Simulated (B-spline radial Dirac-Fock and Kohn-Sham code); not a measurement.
## Magnetic form factor of the 4f shell of At³²⁺

System: the At³²⁺ ion in the configuration [Kr] 4d10 4f7.

Calculated with a radial B-spline solver, using configuration-average Dirac-Fock orbitals. ⟨j_K⟩ is the integral of the 4f radial density with the spherical Bessel function j_K(4πsr), s = sin θ/λ.

Hund's rules give S = 7/2, L = 0, J = 7/2 for 4f7, so g = 2.000, and the dipole approximation is F = ⟨j0⟩ + C₂⟨j2⟩ with C₂ = (2 − g)/g = 0.000.

```
s (Å⁻¹)    ⟨j0⟩    ⟨j2⟩    ⟨j4⟩    ⟨j6⟩  F (dipole)
      0  1.0000  0.0000  0.0000  0.0000      1.0000
   0.09  0.9910  0.0036  0.0000  0.0000      0.9910
   0.12  0.9841  0.0063  0.0000  0.0000      0.9841
   0.14  0.9784  0.0086  0.0000  0.0000      0.9784
   0.17  0.9684  0.0126  0.0001  0.0000      0.9684
   0.21  0.9521  0.0190  0.0001  0.0000      0.9521
   0.26  0.9275  0.0285  0.0003  0.0000      0.9275
   0.31  0.8985  0.0397  0.0007  0.0000      0.8985
   0.38  0.8514  0.0575  0.0014  0.0000      0.8514
   0.47  0.7815  0.0829  0.0032  0.0001      0.7815
   0.57  0.6954  0.1128  0.0064  0.0002      0.6954
    0.7  0.5769  0.1504  0.0130  0.0007      0.5769
   0.86  0.4327  0.1895  0.0250  0.0021      0.4327
   1.05  0.2801  0.2191  0.0438  0.0054      0.2801
   1.28  0.1375  0.2276  0.0691  0.0126      0.1375
   1.57  0.0267  0.2043  0.0968  0.0261      0.0267
```

Radial moments of the shell: ⟨r²⟩ = 0.1509, ⟨r⁴⟩ = 0.03729, ⟨r⁶⟩ = 0.01376 in powers of bohr.
